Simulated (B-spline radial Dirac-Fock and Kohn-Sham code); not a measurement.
How the binding energies of Es add up

System: atomic einsteinium, configuration [Rn] 5f9 6d2 7s2 (not the ground configuration); nuclear rms radius 5.8505 fm (A = 252).

Input of the calculation (task.json; shells as n, l, electrons):

```json
{"items": [{
  "Z": 99,
  "q": 0,
  "cfg": [[1, 0, 2], [2, 0, 2], [2, 1, 6], [3, 0, 2], [3, 1, 6], [3, 2, 10], [4, 0, 2], [4, 1, 6], [4, 2, 10], [4, 3, 14], [5, 0, 2], [5, 1, 6], [5, 2, 10], [5, 3, 9], [6, 0, 2], [6, 1, 6], [6, 2, 2], [7, 0, 2]],
  "A": 252,
  "rrms": 5.8505,
  "do": ["binding"]
}]}
```

Command: `python xray_run.py task.json out`

Level of theory: multi-electron Dirac-Fock with separately optimised hole states, Breit and Lamb-shift corrections added in first order; a radial finite-basis atomic code. Correlation and solid-state effects are left out. Energies are counted from the vacuum level.

All terms are in eV, carry their sign (relaxation lowers the binding energy) and add up to the binding energy; ⟨r⟩ is the mean radius of the orbital in the initial state.

```csv
subshell,−ε (Koopmans),relaxation,Gaunt,retardation,QED,binding energy,⟨r⟩ (bohr)
K,139479.5,-114.84,-689.45,67.19,-333.70,138408.7,0.012
L1,27017.3,-69.83,-87.38,7.01,-58.02,26809.1,0.050
L2,26097.4,-76.27,-146.25,12.98,-6.78,25881.1,0.040
L3,20542.9,-68.53,-88.68,22.06,-8.06,20399.7,0.052
M1,7077.6,-41.24,-17.91,1.50,-13.59,7006.4,0.131
M2,6657.0,-43.07,-29.65,2.09,-2.01,6584.4,0.123
M3,5340.9,-38.79,-17.44,4.58,-2.23,5287.1,0.143
M4,4690.5,-42.82,-13.15,1.33,0.89,4636.7,0.123
M5,4437.4,-41.47,-9.29,1.45,0.28,4388.4,0.129
N1,1935.3,-21.28,-4.30,0.36,-3.70,1906.4,0.284
N2,1739.9,-21.55,-7.21,0.48,-0.46,1711.2,0.281
N3,1380.1,-19.29,-3.79,1.13,-0.54,1357.6,0.318
N4,1072.4,-19.74,-2.28,0.19,0.27,1050.8,0.312
N5,1007.8,-19.10,-1.33,0.23,0.12,987.7,0.323
N6,602.0,-20.33,-0.05,-0.11,0.27,581.8,0.307
N7,584.4,-19.97,0.38,-0.10,0.21,564.9,0.312
O1,468.4,-10.27,-0.99,0.08,-0.96,456.2,0.582
O2,386.1,-9.96,-1.64,0.09,-0.08,374.5,0.601
O3,294.3,-8.66,-0.75,0.26,-0.10,285.1,0.677
O4,171.0,-7.83,-0.29,0.02,0.09,163.0,0.743
O5,156.9,-7.45,-0.09,0.03,0.05,149.5,0.770
"O6,7",21.81,-5.09,0.17,-0.03,0.05,16.91,1.071
P1,78.01,-3.43,-0.17,0.01,-0.19,74.23,1.273
P2,50.44,-3.09,-0.26,0.01,0.00,47.10,1.399
P3,33.83,-2.31,-0.09,0.04,0.00,31.47,1.649
"P4,5",5.84,-0.82,0.01,0.00,0.02,5.05,2.839
Q1,6.71,-0.35,-0.01,0.00,-0.02,6.34,3.730
```

For the deepest level, K (1s), the Breit terms make up -0.450 % of the binding energy, QED -0.241 % and orbital relaxation -0.083 %.
